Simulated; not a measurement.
Q: Species: Rf IV. Configuration: [Rn] 5f14 7s1. Method: scalar-relativistic Kohn-Sham, PBEsol, spin-unpolarised, spherical densities, finite nucleus; Fermi nuclear charge, rms radius 5.95 fm (estimated from 0.836 A^(1/3) + 0.57 fm); computed with a radial shooting solver on a logarithmic mesh with Libxc functionals. Some entries of the table are withheld. Estimate them.

| orbital | occ. | eigenvalue (Ry) | <1/r> (bohr^-1) | <r> (bohr) |
|---|---|---|---|---|
| 1s | 2 | -11585.23 | 156.2 | 0.01124 |
| 2s | 2 | -2278.345 | 36.91 | (1) |
| 2p | 6 | -1796.127 | 28.35 | 0.04577 |
| 3s | 2 | -598.5768 | 13.39 | 0.1222 |
| 3p | 6 | -468.2611 | 11.04 | 0.1295 |
| 3d | 10 | -376.1444 | 10.07 | (2) |
| 4s | 2 | -164.6076 | 5.874 | 0.2616 |
| 4p | 6 | -122.2758 | 4.962 | 0.2876 |
| 4d | 10 | -87.17373 | 4.466 | 0.2970 |
| 4f | 14 | -52.59667 | 4.123 | (3) |
| 5s | 2 | (4) | 2.746 | 0.5252 |
| 5p | 6 | -26.81813 | 2.303 | 0.5997 |
| 5d | 10 | -14.54983 | 1.943 | 0.6882 |
| 6s | 2 | (5) | 1.175 | 1.138 |
| 6p | 6 | -4.52049 | 0.9030 | 1.432 |
| 5f | 14 | -3.38068 | 1.413 | 0.9335 |
| 7s | 1 | -2.05517 | (6) | 2.694 |

A: 
(1) 2s <r> (bohr): 0.04713
(2) 3d <r> (bohr): 0.1187
(3) 4f <r> (bohr): 0.2851
(4) 5s eigenvalue (Ry): -40.58290
(5) 6s eigenvalue (Ry): -7.77490
(6) 7s <1/r> (bohr^-1): 0.4692

Run time: the calculation behind this took 0.24 s of wall time on one thread (processor not recorded).
